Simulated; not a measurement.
Values are calculated unless marked as measured or tabulated.
Sg XI, 96 electrons, occupied as [Rn] 5f10. Code: a radial shooting solver on a logarithmic mesh with Libxc functionals. Model: scalar-relativistic Kohn-Sham, PBE, spin-polarised, spherical densities, finite nucleus; open shells are filled with parallel spins first (spin-orbit coupling, left out, can overturn this in heavy ions); Fermi nuclear charge, rms radius 5.97 fm (estimated from 0.836 A^(1/3) + 0.57 fm).

Normalised radial functions P(r) = r R(r), r in bohr:

| r | 6s up | 6p up | 6p down |
|---|---|---|---|
| 0.0009653 | 0.1239 | 0.0048 | 0.0048 |
| 0.001115 | 0.1329 | 0.0060 | 0.0060 |
| 0.001287 | 0.1420 | 0.0075 | 0.0074 |
| 0.001475 | 0.1505 | 0.0092 | 0.0092 |
| 0.001703 | 0.1592 | 0.0115 | 0.0114 |
| 0.001967 | 0.1674 | 0.0143 | 0.0142 |
| 0.002272 | 0.1746 | 0.0178 | 0.0176 |
| 0.002624 | 0.1804 | 0.0220 | 0.0218 |
| 0.00303 | 0.1844 | 0.0273 | 0.0270 |
| 0.003472 | 0.1859 | 0.0333 | 0.0330 |
| 0.004009 | 0.1843 | 0.0410 | 0.0406 |
| 0.00463 | 0.1787 | 0.0502 | 0.0498 |
| 0.005348 | 0.1683 | 0.0613 | 0.0607 |
| 0.006176 | 0.1521 | 0.0744 | 0.0737 |
| 0.007075 | 0.1309 | 0.0888 | 0.0880 |
| 0.008171 | 0.1014 | 0.1063 | 0.1052 |
| 0.009437 | 0.0645 | 0.1259 | 0.1247 |
| 0.0109 | 0.0202 | 0.1474 | 0.1460 |
| 0.01259 | -0.0304 | 0.1700 | 0.1684 |
| 0.01442 | -0.0823 | 0.1915 | 0.1896 |
| 0.01665 | -0.1386 | 0.2125 | 0.2105 |
| 0.01923 | -0.1916 | 0.2294 | 0.2272 |
| 0.02221 | -0.2353 | 0.2390 | 0.2367 |
| 0.02565 | -0.2623 | 0.2374 | 0.2351 |
| 0.02939 | -0.2654 | 0.2218 | 0.2197 |
| 0.03394 | -0.2382 | 0.1866 | 0.1849 |
| 0.0392 | -0.1755 | 0.1298 | 0.1286 |
| 0.04527 | -0.0779 | 0.0513 | 0.0508 |
| 0.05228 | 0.0465 | -0.0447 | -0.0443 |
| 0.06038 | 0.1803 | -0.1482 | -0.1468 |
| 0.06917 | 0.2917 | -0.2385 | -0.2362 |
| 0.07989 | 0.3635 | -0.3063 | -0.3033 |
| 0.09226 | 0.3585 | -0.3233 | -0.3202 |
| 0.1066 | 0.2592 | -0.2720 | -0.2694 |
| 0.1231 | 0.0721 | -0.1476 | -0.1462 |
| 0.141 | -0.1512 | 0.0229 | 0.0227 |
| 0.1628 | -0.3729 | 0.2222 | 0.2201 |
| 0.188 | -0.5003 | 0.3842 | 0.3805 |
| 0.2172 | -0.4671 | 0.4473 | 0.4431 |
| 0.2508 | -0.2540 | 0.3693 | 0.3658 |
| 0.2873 | 0.0689 | 0.1653 | 0.1636 |
| 0.3318 | 0.4323 | -0.1390 | -0.1378 |
| 0.3832 | 0.6788 | -0.4386 | -0.4346 |
| 0.4426 | 0.6921 | -0.6216 | -0.6156 |
| 0.5111 | 0.4346 | -0.6026 | -0.5964 |
| 0.5856 | -0.0008 | -0.3796 | -0.3756 |
| 0.6763 | -0.5296 | 0.0201 | 0.0197 |
| 0.781 | -0.9699 | 0.4771 | 0.4718 |
| 0.902 | -1.2061 | 0.8647 | 0.8567 |
| 1.042 | -1.2060 | 1.0879 | 1.0814 |
| 1.203 | -1.0175 | 1.1118 | 1.1101 |
| 1.378 | -0.7513 | 0.9762 | 0.9796 |
| 1.592 | -0.4685 | 0.7345 | 0.7414 |
| 1.838 | -0.2484 | 0.4756 | 0.4833 |
| 2.123 | -0.1104 | 0.2629 | 0.2691 |
| 2.452 | -0.0402 | 0.1217 | 0.1256 |
| 2.809 | -0.0126 | 0.0489 | 0.0508 |
| 3.244 | -0.0029 | 0.0149 | 0.0157 |
| 3.747 | -0.0005 | 0.0035 | 0.0037 |

6s up: eigenvalue -245.21 eV, 5 radial nodes at r = 0.0116, 0.0497, 0.129, 0.280, 0.585 bohr, <r> = 1.02 bohr, 90 % of the charge inside 1.42 bohr. 6p up: eigenvalue -185.01 eV, 4 radial nodes at r = 0.0490, 0.139, 0.312, 0.672 bohr, <r> = 1.20 bohr, 90 % of the charge inside 1.68 bohr. 6p down: eigenvalue -183.36 eV, 4 radial nodes at r = 0.0490, 0.139, 0.312, 0.672 bohr, <r> = 1.21 bohr, 90 % of the charge inside 1.69 bohr.

The run behind this took 0.35 s on one thread (processor not recorded).
